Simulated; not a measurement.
The numbers below are computed, except where a source is named.
All-electron atom: the molybdenum ion Mo28+ in [Ne] 3s2 3p2.

Level of theory: Dirac Kohn-Sham, revPBE, spin-unpolarised, spherical densities, finite nucleus; open shells fill j = l - 1/2 first; Fermi nuclear charge, rms radius 4.4091 fm (a radial shooting solver on a logarithmic mesh with Libxc functionals).

Energy parts (eV):
part                       energy
total                  -94882.144
kinetic                 98963.658
electron-nucleus      -207067.412
Hartree                 15383.717
exchange-correlation    -2162.107

Orbitals (lengths in bohr, moments of r in powers of bohr; <r^-3> diverges for s and p1/2):
orbital,occ.,eigenvalue (eV),<r^-3>
1s1/2,2,-21223.67,-
2s1/2,2,-4150.106,-
2p1/2,2,-3941.064,-
2p3/2,4,-3831.568,2461
3s1/2,2,-1579.242,-
3p1/2,2,-1506.192,-
3p3/2,0,-1480.291,591.0
3d3/2,0,-1373.558,96.37
3d5/2,0,-1367.667,92.10
4s1/2,0,-821.0071,-

The highest occupied level is 3p1/2 at -1506.2 eV. Summed over all electrons, <r^2> = 0.7984 bohr^2, which gives a Langevin (diamagnetic) susceptibility term of -0.632 x 10^-6 cm^3/mol. The density falls to 0.001 e/bohr^3 at r = 0.98 bohr. For comparison, the ionisation energy in NIST's Atomic Spectra Database is 1537 eV (semi-empirical). In exact Kohn-Sham theory the highest level is minus the ionisation energy, but local and semilocal functionals leave it too shallow, through self-interaction and a potential that decays too fast; potentials with the right tail come closer.

Beside tabulated values, note that spin-unpolarised runs miss the spin-polarisation part of the exchange energy of open shells.

Run time: the run behind this needed 0.08 s (wall time) on one thread (processor not recorded).
